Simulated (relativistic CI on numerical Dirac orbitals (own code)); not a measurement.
Line list: Forbidden lines, Sg¹⁸⁺

Method of calculation: Dirac-Coulomb-Breit CI, separate exchange-only KLI orbitals for each configuration, model QED, unscaled Slater integrals (own radial code, finite nucleus).

Configurations in the expansion (outside the closed core [Kr] 4d10 4f14 5p6 5d10): 5s2.5f8.6s2, 5s2.5f10, 5s2.5f9.6s, 5s2.5f7.6s2.7s, 5s2.5f9.7s, 5s2.5f6.6s2.7s2, 5s2.5f8.7s2, 5s.5f10.6s. The list is cut by size and lacks configurations that can hold low levels.

| λ vac (nm) | Lower | Upper | Type | A (s⁻¹) | gf | Branching (%) |
| --- | --- | --- | --- | --- | --- | --- |
| 159.22 | 5s2.5f8.6s2 7F_6 [1] | 5s2.5f8.6s2 3H_6 [22] | M1 | 2.78e+02 | 1.38e-06 | 22.2 |
| 171.53 | 5s2.5f8.6s2 5D_4 [2] | 5s2.5f8.6s2 5D_3 [25] | M1 | 8.86e+01 | 2.74e-07 | 26.1 |
| 174.06 | 5s2.5f8.6s2 7F_6 [1] | 5s2.5f8.6s2 5G_5 [19] | M1 | 5.81e+02 | 2.90e-06 | 63.7 |
| 200.23 | 5s2.5f8.6s2 7F_6 [1] | 5s2.5f8.6s2 5H_5 [13] | M1 | 3.99e+02 | 2.64e-06 | 57.5 |
| 201.13 | 5s2.5f8.6s2 5D_4 [2] | 5s2.5f8.6s2 5G_5 [19] | M1 | 2.72e+02 | 1.81e-06 | 29.8 |
| 207.58 | 5s2.5f8.6s2 7F_2 [4] | 5s2.5f8.6s2 5P_2 [27] | M1 | 1.69e+02 | 5.45e-07 | 73.6 |
| 210.34 | 5s2.5f8.6s2 7F_5 [3] | 5s2.5f8.6s2 3H_5 [26] | M1 | 6.93e+02 | 5.05e-06 | 62.0 |
| 217.30 | 5s2.5f8.6s2 7F_2 [4] | 5s2.5f8.6s2 5D_3 [25] | M1 | 1.40e+02 | 6.92e-07 | 41.1 |
| 217.37 | 5s2.5f8.6s2 7F_6 [1] | 5s2.5f8.6s2 5H_7 [11] | M1 | 1.92e+02 | 2.04e-06 | 78.6 |
| 220.47 | 5s2.5f8.6s2 5D_4 [2] | 5s2.5f8.6s2 5G_3 [15] | M1 | 2.43e+02 | 1.24e-06 | 44.9 |
| 227.79 | 5s2.5f8.6s2 7F_5 [3] | 5s2.5f8.6s2 3H_6 [22] | M1 | 4.87e+01 | 4.92e-07 | 3.9 |
| 241.46 | 5s2.5f8.6s2 5D_4 [2] | 5s2.5f8.6s2 5D_4 [12] | M1 | 1.01e+02 | 7.97e-07 | 7.3 |
| 262.23 | 5s2.5f8.6s2 7F_2 [4] | 5s2.5f8.6s2 5G_2 [20] | M1 | 1.94e+02 | 1.00e-06 | 38.6 |
| 286.16 | 5s2.5f8.6s2 7F_6 [8] | 5s2.5f8.6s2 3H_5 [26] | M1 | 2.77e+02 | 3.75e-06 | 24.8 |
| 295.18 | 5s2.5f8.6s2 7F_1 [7] | 5s2.5f8.6s2 7F_0 [23] | M1 | 1.84e+03 | 2.40e-06 | 100.0 |
| 299.13 | 5s2.5f8.6s2 7F_3 [5] | 5s2.5f8.6s2 5G_2 [20] | M1 | 3.04e+02 | 2.04e-06 | 60.4 |
| 302.33 | 5s2.5f8.6s2 7F_2 [4] | 5s2.5f8.6s2 5G_3 [15] | M1 | 1.00e+02 | 9.63e-07 | 18.6 |
| 304.20 | 5s2.5f8.6s2 5D_4 [2] | 5s2.5f8.6s2 7F_4 [9] | M1 | 5.72e+02 | 7.14e-06 | 80.3 |
| 317.42 | 5s2.5f8.6s2 7F_6 [1] | 5s2.5f8.6s2 7F_6 [8] | M1 | 7.35e+02 | 1.44e-05 | 99.1 |
| 319.44 | 5s2.5f8.6s2 7F_6 [8] | 5s2.5f8.6s2 3H_6 [22] | M1 | 8.78e+02 | 1.75e-05 | 70.0 |
| 322.21 | 5s2.5f8.6s2 7F_5 [3] | 5s2.5f8.6s2 5H_5 [13] | M1 | 1.92e+02 | 3.29e-06 | 27.7 |
| 330.68 | 5s2.5f8.6s2 7F_5 [3] | 5s2.5f8.6s2 5D_4 [12] | M1 | 1.12e+03 | 1.65e-05 | 80.4 |
| 342.15 | 5s2.5f8.6s2 7F_3 [5] | 5s2.5f8.6s2 7F_2 [17] | M1 | 9.72e+02 | 8.53e-06 | 70.8 |
| 352.47 | 5s2.5f8.6s2 7F_3 [5] | 5s2.5f8.6s2 5G_3 [15] | M1 | 1.50e+02 | 1.96e-06 | 27.7 |
| 405.65 | 5s2.5f8.6s2 7F_6 [8] | 5s2.5f8.6s2 5H_6 [18] | M1 | 2.73e+02 | 8.77e-06 | 92.2 |
| 409.33 | 5s2.5f8.6s2 7F_3 [5] | 5s2.5f8.6s2 5D_4 [12] | M1 | 1.65e+02 | 3.72e-06 | 11.8 |
| 438.00 | 5s2.5f8.6s2 7F_1 [7] | 5s2.5f8.6s2 7F_2 [17] | M1 | 3.30e+02 | 4.75e-06 | 24.0 |
| 460.86 | 5s2.5f8.6s2 7F_5 [3] | 5s2.5f8.6s2 7F_4 [9] | M1 | 8.78e+01 | 2.52e-06 | 12.3 |
| 528.90 | 5s2.5f8.6s2 7F_6 [1] | 5s2.5f8.6s2 7F_5 [3] | M1 | 2.47e+02 | 1.14e-05 | 88.3 |
| 588.74 | 5s2.5f8.6s2 5D_4 [2] | 5s2.5f8.6s2 7F_3 [5] | M1 | 2.74e+02 | 9.95e-06 | 98.2 |

Terms are leading LS components. Brackets give the number of a level in order of energy, since labels repeat. The list gives strong lines, with weight on those to low levels, among the lowest 200 of 2854 levels, so that lines to higher ones, which can be the strongest, are missing. Levels whose partners in the same complex of configurations lie outside the list can be far off, and so can their lines. Rates are taken at the computed energies, electric ones in the length gauge.

At this charge energies of transitions that change n are usually good to better than 1 %, and those within a shell (Δn = 0) to a few per cent. Terms inside the open d or f shell come out 10 to 20 % too wide with unscaled integrals.

LS names give the leading component of a level, which can be under half, so a name can repeat, a term be missing and a line seem to break the LS rules.

The calculation behind this needed 2.4 s on one thread (processor not recorded).
